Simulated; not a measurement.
Values are calculated unless marked as measured or tabulated.
The iridium ion Ir3+, 74 electrons, occupied as [Kr] 4d10 4f14 5s2 5p5.75 5d6 6p0.25 (fractional occupations, a model configuration).

Code: a radial shooting solver on a logarithmic mesh with Libxc functionals. Model: Dirac Kohn-Sham, OLYP, spin-unpolarised, spherical densities, finite nucleus; open shells fill j = l - 1/2 first; Fermi nuclear charge, rms radius 5.4032 fm.

Energy parts (eV):
part                       energy
total                  -485949.13
kinetic                 553435.46
electron-nucleus      -1216860.88
Hartree                 187119.84
exchange-correlation     -9643.55

Orbitals (lengths in bohr, moments of r in powers of bohr; <r^-3> diverges for s and p1/2; r(max) is where P^2 peaks):
orbital  occ.  eigenvalue (eV)   r(max)  <r^-3>      <r^2>  small-component weight
1s1/2       2        -76010.25  0.01082       -  0.0004198                8.50e-02
2s1/2       2        -13322.28  0.06251       -   0.006361                1.94e-02
2p1/2       2        -12767.52  0.04620       -   0.004517                1.95e-02
2p3/2       4        -11140.41  0.05336   18750   0.005709                1.74e-02
3s1/2       2        -3142.476   0.1759       -    0.04139                6.44e-03
3p1/2       2        -2893.133   0.1644       -    0.03782                6.39e-03
3p3/2       4        -2536.708   0.1790    4313    0.04430                5.79e-03
3d3/2       4        -2119.457   0.1396   751.3    0.03409                5.68e-03
3d5/2       6        -2042.318   0.1436   629.5    0.03586                5.52e-03
4s1/2       2        -696.7704   0.3976       -     0.2023                2.16e-03
4p1/2       2        -591.4029   0.3963       -     0.2072                2.07e-03
4p3/2       4        -506.9762   0.4267    1023     0.2409                1.84e-03
4d3/2       4        -333.9791   0.4208   158.5     0.2573                1.64e-03
4d5/2       6        -318.2783   0.4303   129.9     0.2695                1.58e-03
4f5/2       6         -97.8745   0.3919   25.90     0.3429                1.20e-03
4f7/2       8         -94.7309   0.3966   24.64     0.3529                1.18e-03
5s1/2       2        -130.9223   0.8906       -      1.066                5.24e-04
5p1/2       2         -97.5967   0.9450       -      1.258                4.46e-04
5p3/2    3.75         -83.7162    1.025   165.8      1.489                3.81e-04
5d3/2       4         -38.7843    1.243   15.61      2.593                2.24e-04
5d5/2       2         -37.2754    1.277   12.55      2.747                2.12e-04
5f5/2       0         -10.7904    3.803  0.1639      19.83                2.20e-05
5f7/2       0         -10.7733    3.814  0.1605      19.94                2.19e-05
6s1/2       0         -31.6107    2.151       -      6.491                9.69e-05
6p1/2    0.25         -24.2814    2.507       -      8.910                6.99e-05
6p3/2       0         -22.5137    2.739   21.33      10.31                6.06e-05

The highest occupied level is 6p1/2 at -24.281 eV. The configuration is held as typed, so some empty levels lie below it. Summed over all electrons, <r^2> = 38.37 bohr^2, which gives a Langevin (diamagnetic) susceptibility term of -30.4 x 10^-6 cm^3/mol. The density falls to 0.001 e/bohr^3 at r = 3.52 bohr. The electron density at the nucleus is 1.821e+06 e/bohr^3.

Time and hardware: the run behind this took 0.3 s of wall time on one thread (processor not recorded).
